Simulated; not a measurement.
Computed with an electronic-structure code on PBE0-D4/def2-TZVP structures; ΔE is electronic, products minus reactants. CCSD(T)/CBS is the MP2 limit (def2-TZVPP, def2-QZVPP) plus CCSD(T) − MP2 in def2-TZVPP, frozen cores. Functionals use def2-TZVPP. B3LYP here is the variant with VWN-RPA as its local correlation; programs differ in this. For Ge outer-core shells are correlated without core-valence functions, which leaves a few kJ/mol of doubt a bond. Scalar relativity is left out up to krypton. One conformer a species, not always the lowest.

Consider the redistribution: `O[SiH](O)[SiH2]Cl` + `C[S][GeH2][Cl]` → `Cl[SiH2][S][GeH2][Cl]` + `C[SiH](O)O`.

`O[SiH](O)[SiH2]Cl`:

Cartesian coordinates in Å:
```
O -1.375 -0.902 1.197
Si -0.396 -0.659 -0.090
O 0.870 -1.703 0.019
Si 0.331 1.564 0.046
Cl 1.697 1.773 -1.503
H -1.729 -1.782 1.341
H -1.102 -0.898 -1.384
H 1.409 -1.838 -0.763
H -0.744 2.564 -0.175
H 1.039 1.881 1.312
```

`C[S][GeH2][Cl]`:

Cartesian coordinates in Å:
```
C -1.514 0.318 -0.147
S -0.581 -0.565 1.135
Ge 1.412 -0.505 0.222
Cl 2.064 1.548 0.018
H -1.135 1.332 -0.270
H -1.482 -0.214 -1.098
H -2.546 0.364 0.199
H 2.394 -1.222 1.152
H 1.389 -1.055 -1.211
```

`Cl[SiH2][S][GeH2][Cl]`:

Z-matrix (Å, degrees):
```
Si
S 1 2.125
Cl 1 2.054 2 111.9
H 1 1.476 2 111.8 3 -120.0
H 1 1.478 2 105.3 3 118.1
Ge 2 2.217 1 100.6 3 54.8
Cl 6 2.152 2 110.0 1 53.2
H 6 1.529 2 111.5 1 -64.9
H 6 1.530 2 106.0 1 169.8
```

`C[SiH](O)O`:

```xyz
10

C     0.895    0.558   -0.852
Si   -0.399   -0.418    0.043
O     0.369   -1.057    1.353
O    -1.702    0.493    0.471
H     1.321    1.330   -0.205
H     1.712   -0.092   -1.174
H     0.474    1.043   -1.736
H    -0.997   -1.490   -0.790
H    -0.135   -1.652    1.909
H    -1.539    1.287    0.982
```

```csv
level,ΔE (kJ/mol)
B3LYP-D4,-138.3
ωB97M-V,-149.7
```

Q: What does CCSD(T)/CBS give? (An estimate is asked.)

A: The calculation gave: -145.2 kJ/mol. The listed levels differ from it by 6.9, -4.5 kJ/mol.

Largest T1 diagnostic among the species: 0.011.

From PBE to PBE0 (25 % exact exchange), in def2-TZVPP and without D4, ΔE moves by −6.8 kJ/mol. In def2-TZVPP, CCSD(T) changes the Hartree–Fock value by −4.8 kJ/mol (the triples alone add −0.8 kJ/mol) and MP2 changes it by −16.5 kJ/mol.

CCSD(T)/CBS has its own doubt, a few kJ/mol and more with outer-core shells, so smaller differences from it don't rank the levels.

Wall times of runs on species here (9 to 10 atoms): PBE0-D4/def2-TZVPP single point (4 runs), 1.9 to 15 s each on 2 to 4 threads, plus one NVIDIA H100 GPU for one of the runs; B97M-V/def2-TZVPP single point (2 runs), 6 to 10 s each on 2 to 4 threads; PBE0-D4/def2-TZVP relaxation (4 runs), 21 to 29 s each on 2 to 4 threads, plus one NVIDIA H100 GPU for 2 of the runs; PBE0-D4/def2-TZVP vibrational analysis (2 runs), 1.9 to 2.1 min each on 2 to 4 threads. The processor was AMD EPYC 7R13 (where recorded). Some hosts and some GPUs were shared with other jobs. The program was a development build.
